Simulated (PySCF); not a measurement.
Calculated properties of 1-ethyl-1,4-cyclohexadiene, `CCC1=CCC=CC1`

1-ethyl-1,4-cyclohexadiene, C8H12.
SMILES with atom numbers: `[CH3:1][CH2:2][C:3]1=[CH:4][CH2:5][CH:6]=[CH:7][CH2:8]1` (hydrogens: H9, H10, H11 on C1; H12, H13 on C2; H14 on C4; H15, H16 on C5; H17 on C6; H18 on C7; H19, H20 on C8)

From GFN2-xTB geometry:

```yaml
Point_group_of_the_GFN2-xTB_geometry: C1
Rotational_constants_A_B_C_of_the_GFN2-xTB_geometry: 4.230, 1.412, 1.151 GHz
```

**PBE0/def2-SVPD ground state and vertical TDDFT (core frozen in the response) (PySCF)**

```yaml
Dipole_moment: 0.26 D
HOMO_energy: -6.56 eV
LUMO_energy: 0.48 eV
HOMO–LUMO_gap: 7.04 eV
Lowest_singlet_excitation: 5.92 eV (209 nm, f = 0.004)
Strongest_line_among_the_6_lowest_singlet_transitions: S3 at 6.47 eV (192 nm, f = 0.023)
Lowest_triplet_excitation_Tamm–Dancoff: 4.32 eV
Static_isotropic_polarisability: 91.3 au
Electronic_spatial_extent_⟨r²⟩_about_the_centre_of_nuclear_charge: 1103 bohr²
```

From PBE0/pcSseg-1 ground state and GIAO shieldings, non-relativistic (PySCF):

```yaml
Lowest_Hirshfeld_atomic_charge: -0.12 e on C1
Highest_Hirshfeld_atomic_charge: +0.04 e on H9, H10, H11, H12, H13, H14, H15, H16, H17, H18, H19, H20
13C_chemical_shifts_computed_TMS_as_zero_by_class: 144.9 (C3), 132.0 (C7), 131.6 (C6), 125.6 (C4), 37.8 (C2), 32.2 (C8), 31.8 (C5), 16.5 (C1) ppm
1H_chemical_shifts_computed_TMS_as_zero_by_class: 6.05 (H18), 6.02 (H17), 5.78 (H14), 2.90 (H15/H16), 2.76 (H19/H20), 2.06 (H12/H13), 1.06 (H9/H10/H11) ppm
Mayer_bond_orders_between_heavy_atoms: C1–C2 1.04, C2–C3 1.06, C3–C4 1.89, C4–C5 1.06, C5–C6 1.05, C6–C7 1.94, C7–C8 1.06, C8–C3 1.01
```

Monoisotopic mass (most abundant isotopes): 108.0939 u.

S1 lies 1.12 eV below the HOMO–LUMO gap; its leading configuration is HOMO→LUMO, weight 0.93. A dipole of 0.26 D is allowed in C1, and pure rotational transitions are dipole-allowed. The dipole matches unit charges of opposite sign 0.05 Å apart (1 e·Å = 4.8032 D). No computed singlet falls in the visible range (750 to 380 nm, 1.65 to 3.26 eV); S1 lies 2.66 eV above its blue end. The largest Löwdin shares of the HOMO are 0.21 on C4, 0.20 on C3, 0.10 on C7 and 0.09 on C6. The vertical singlet–triplet gap S1 − T1 is 1.60 eV (TDDFT singlet less Tamm–Dancoff triplet; S1: HOMO→LUMO, weight 0.93; T1: HOMO→LUMO, weight 0.64). The principal polarisabilities are 69.3, 90.8 and 113.9 au; their mean is the isotropic value. The rotational constants make it an asymmetric top with κ = (2B − A − C)/(A − C) = -0.83, nearer the prolate limit (−1).

Isolated species at its GFN2-xTB geometry (one conformer only). NMR classes are plain means over equivalent atoms (diastereotopic ones count apart unless rotation or inversion swaps them), as if these changed places fast; in this geometry the members of some classes differ.

For the TDDFT job (PBE0/def2-SVPD), on Intel Xeon 6975P-C, one thread, shared host with 192 logical CPUs at a one-minute load of 64, this took 36 s wall and 1.1 GiB of memory at its peak.

The values belong to the conformer `[CH3:1][CH2:2][C:3]1=[CH:4][CH2:5][CH:6]=[CH:7][CH2:8]1`: C1–C2–C3–C4 111°.
